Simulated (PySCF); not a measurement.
Several orderings of computed values.

All species are isolated and taken at one optimised geometry (atoms past krypton carry core potentials, spin–orbit coupling is left out). Electronic properties by PySCF.

The conformers computed, where there is a choice (atom-mapped SMILES and torsion angles):
- `[CH3:1][O:2][GeH2:3][GeH2:4][GeH3:5]`: C1–O2–Ge3–Ge4 -63°, O2–Ge3–Ge4–Ge5 61°
- `[N:1]#[C:2][Se:3][c:4]1[cH:5][cH:6][c:7]([Br:8])[cH:9][cH:10]1`: C2–Se3–C4–C5 -179°
- `[CH3:1][CH2:2][O:3][C@H:4]([CH2:5][CH3:6])[CH:7]([F:8])[F:9]`: C1–C2–O3–C4 179°, C2–O3–C4–C5 -145°, O3–C4–C5–C6 62°, O3–C4–C7–F8 -64°
- `[CH3:1][CH:2]([CH3:3])[O:4][C@H:5]([CH3:6])[CH:7]([F:8])[F:9]`: C1–C2–O4–C5 157°, C2–O4–C5–C6 -111°, O4–C5–C7–F8 -66°
- `[CH3:1][O:2][C:3](=[O:4])[c:5]1[o:6][c:7]([SiH3:8])[cH:9][p:10]1`: C1–O2–C3–O4 1°, O2–C3–C5–O6 -179°
- `[BH2:1][NH:2][BH:3][Cl:4]`: B1–N2–B3–Cl4 180°

Task: Rank by electronic spatial extent ⟨r²⟩ about the centre of nuclear charge, lowest first (CAM-B3LYP/def2-SVPD at PBE0-D3(BJ)/def2-SVP geometries).
A. `N#C[Se]C1=CC=C(Br)C=C1`
B. `COC(=O)C1=PC=C([SiH3])O1`
C. `CCO[C@H](CC)C(F)F`
D. `C[O][GeH2][GeH2][GeH3]`
E. `CC(C)O[C@H](C)C(F)F`

Result: E (1474 bohr²), C (1508 bohr²), D (1957 bohr²), B (2427 bohr²), A (4049 bohr²).

Task: Rank by lowest singlet excitation, lowest first (TDDFT B3LYP/def2-SVPD at PBE0-D3(BJ)/def2-SVP geometries).
A. `[PH3]->[Pt+]1234([Cl])<-[cH]5[cH]->1[cH]->2[cH-]->3[cH]->45`
B. `[NH3]->[In]([F])([F])[F]`
C. `[F][Al]([F])([F])<-[n]1ccccc1`
D. `ClBNB`
E. `C[N](C)[Sn]([CH3])([CH3])[CH3]`
F. `Clc1nccs1`

Result: A (2.31 eV), E (4.51 eV), F (5.26 eV), C (5.46 eV), D (5.96 eV), B (6.34 eV).

Task: Give the two extremes of that set as wavelengths.

Result: `[PH3]->[Pt+]1234([Cl])<-[cH]5[cH]->1[cH]->2[cH-]->3[cH]->45`: 537 nm; `[NH3]->[In]([F])([F])[F]`: 196 nm.

Task: Rank by HOMO–LUMO gap, highest first (B3LYP/def2-SVPD at PBE0-D3(BJ)/def2-SVP geometries).
A. `[PH3]->[Pt+]1234([Cl])<-[cH]5[cH]->1[cH]->2[cH-]->3[cH]->45`
B. `ClC1=NC=CS1`
C. `[NH3]->[In]([F])([F])[F]`
D. `C[N](C)[Sn]([CH3])([CH3])[CH3]`
E. `BNBCl`
F. `[F][Al]([F])([F])<-[n]1ccccc1`

Result: C (7.53 eV), E (7.10 eV), F (6.11 eV), B (5.68 eV), D (5.27 eV), A (3.47 eV).

Task: By how much do the two ends of that ranking differ?

Result: By 4.06 eV, between `[NH3]->[In]([F])([F])[F]` and `[PH3]->[Pt+]1234([Cl])<-[cH]5[cH]->1[cH]->2[cH-]->3[cH]->45`.

Task: Rank by dipole moment, lowest first (CAM-B3LYP/def2-SVPD at PBE0-D3(BJ)/def2-SVP geometries).
A. `CC(C)O[C@H](C)C(F)F`
B. `CCO[C@H](CC)C(F)F`
C. `N#C[Se]C1=CC=C(Br)C=C1`
D. `COC(=O)c1oc([SiH3])cp1`
E. `C[O][GeH2][GeH2][GeH3]`

Result: E (1.21 D), B (1.59 D), D (1.82 D), A (2.14 D), C (3.39 D).

Task: Give the two extremes of that set in atomic units.

Result: `C[O][GeH2][GeH2][GeH3]`: 0.48 au; `N#C[Se]c1ccc(Br)cc1`: 1.33 au.

Task: Rank by static isotropic polarisability, highest first (B3LYP/def2-SVPD at PBE0-D3(BJ)/def2-SVP geometries).
A. `[CH3][Sn]([CH3])([N](C)C)[CH3]`
B. `BNBCl`
C. `[NH3]->[In]([F])([F])[F]`
D. `[PH3]->[Pt+]1234([Cl])<-[cH]5[cH]->1[cH]->2[cH-]->3[cH]->45`
E. `ClC1=NC=CS1`
F. `[F][Al]([F])([F])<-[n]1ccccc1`

Result: D (135.9 au), A (114.2 au), F (81.3 au), E (72.5 au), B (52.9 au), C (42.6 au).

Task: By how much do the two ends of that ranking differ?

Result: By 93.3 au, between `[PH3]->[Pt+]1234([Cl])<-[cH]5[cH]->1[cH]->2[cH-]->3[cH]->45` and `[NH3]->[In]([F])([F])[F]`.

Task: Rank by HOMO energy, lowest first (B3LYP/def2-SVPD at PBE0-D3(BJ)/def2-SVP geometries).
A. `[PH3]->[Pt+]1234([Cl])<-[cH]5[cH]->1[cH]->2[cH-]->3[cH]->45`
B. `Clc1nccs1`
C. `BNBCl`
D. `C[N]([Sn]([CH3])([CH3])[CH3])C`
E. `[NH3]->[In]([F])([F])[F]`

Result: E (-9.93 eV), C (-8.78 eV), B (-7.12 eV), A (-5.59 eV), D (-5.43 eV).

Task: By how much do the two ends of that ranking differ?

Result: By 4.50 eV, between `C[N](C)[Sn]([CH3])([CH3])[CH3]` and `[NH3]->[In]([F])([F])[F]`.

Wall times: TDDFT B3LYP/def2-SVPD (6 runs, 8 to 22 atoms), 11 s to 4 min each; TDDFT CAM-B3LYP/def2-SVPD (5 runs, 14 to 21 atoms), 2.6 to 6.9 min each. They ran on one thread of various AMD EPYC, Arm Neoverse and Intel Xeon processors (where recorded). The times give a sense of scale, and aren't a controlled comparison. Some hosts were shared with other jobs.
